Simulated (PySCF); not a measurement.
PySCF was given this input:
```python
from pyscf import gto, scf, dft

mol = gto.M(
    atom='''
C     1.28089259    0.21169350    0.68335560
S     0.01499802    0.28322653   -0.56655118
C    -1.30390679   -0.64629964    0.18600725
H     1.54226619   -0.82365746    0.90480822
H     2.15771555    0.74065689    0.31689816
H     0.93231569    0.67887698    1.60539170
H    -0.98486767   -1.67128238    0.37976291
H    -2.15303809   -0.65232660   -0.49358934
H    -1.59627479   -0.19625504    1.13537012
''',
    basis='6-311g**',
    charge=1,
    spin=1,
    verbose=4,
)

mf = dft.UKS(mol)
mf.xc = 'b3lyp'
mf.kernel()
```

What does this run give for the Mulliken (on the basis functions themselves) charges in atom order, nuclear repulsion energy?


```json
{
 "Mulliken (on the basis functions themselves) charges in atom order": "C1 -0.50, S2 0.63, C3 -0.50, H4 0.23, H5 0.23, H6 0.23, H7 0.23, H8 0.23, H9 0.23",
 "nuclear_repulsion_energy": "111.9196 Eh"
}
```

The charges belong to the state on which the SCF converged, which isn't shown to be the lowest. The nuclear repulsion energy depends only on the nuclear charges and positions.
